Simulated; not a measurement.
Born–Oppenheimer molecular dynamics of C₂H₆Si₂ (10 atoms, charge 0, multiplicity 1). It starts from a relaxed structure.

Method: RKS PBE/def2-SVP.

- ensemble: NVE (velocity Verlet)
- time step: 1 fs
- steps asked: 150
- starting velocities drawn for: 1000 K
- seed: 913677

First frame:

```xyz
10
Properties=species:S:1:pos:R:3
C -1.943 1.169 -1.123
Si -0.289 1.269 -1.137
C 1.056 0.329 -0.198
Si 0.308 -1.041 0.901
H -2.904 1.535 -1.508
H 1.629 1.054 0.417
H 1.766 -0.107 -0.932
H -0.433 -2.025 0.046
H -0.615 -0.427 1.912
H 1.424 -1.756 1.622
```

Q: What does the run give?

A: The run went to its last step.

* steps done: 150
* time covered: 150 fs
* mean temperature over the second half: 486 K
* spread of the potential energy over the second half: 14.5 meV per atom
* mean potential energy of the second half above the start: 54.5 meV per atom

The conserved energy stayed within 2.2 meV per atom of its start (net change 0.69 meV per atom), so the integration is sound. Over the second half the temperature averaged 0.49 of the 1000 K drawn at the start: a run that starts near a minimum puts about half its kinetic energy into the potential. A run of 0.15 ps of so small a system gives no equilibrium averages.

Q: What happens to the structure?

A: The same pairs are bonded in the first frame and the last. Pairs count as bonded within 1.25 times the sum of covalent radii (0.12 Å more for H–H). The details hang on the random start.

Q: How do temperature and energy run in time?

A: 
```
time (fs)  T (K)  potential energy less start (eV)  conserved less start (meV/atom)
        0   1000                             0.000                             0.00
        5    538                             0.488                             1.08
       10    317                             0.716                             0.96
       15    607                             0.410                             0.34
       20    546                             0.484                             1.38
       25    500                             0.527                             0.94
       30    572                             0.454                             1.18
       35    561                             0.470                             1.54
       40    513                             0.517                             1.37
       45    418                             0.616                             1.38
       50    260                             0.785                             1.99
       55    563                             0.464                             1.25
       60    573                             0.455                             1.40
       65    345                             0.697                             1.93
       70    512                             0.516                             1.21
       75    575                             0.456                             1.64
       80    367                             0.670                             1.51
       85    313                             0.724                             1.33
       90    392                             0.649                             1.97
       95    603                             0.424                             1.38
      100    467                             0.566                             1.50
      105    401                             0.635                             1.58
      110    584                             0.441                             1.08
      115    476                             0.551                             0.94
      120    358                             0.676                             1.29
      125    512                             0.510                             0.51
      130    625                             0.396                             0.78
      135    720                             0.297                             0.82
      140    557                             0.463                             0.50
      145    383                             0.651                             1.29
      150    620                             0.400                             0.69
```

The run took 5.8 min on 2 threads of Arm Neoverse N1 (shared host), peak memory 0.12 GiB.
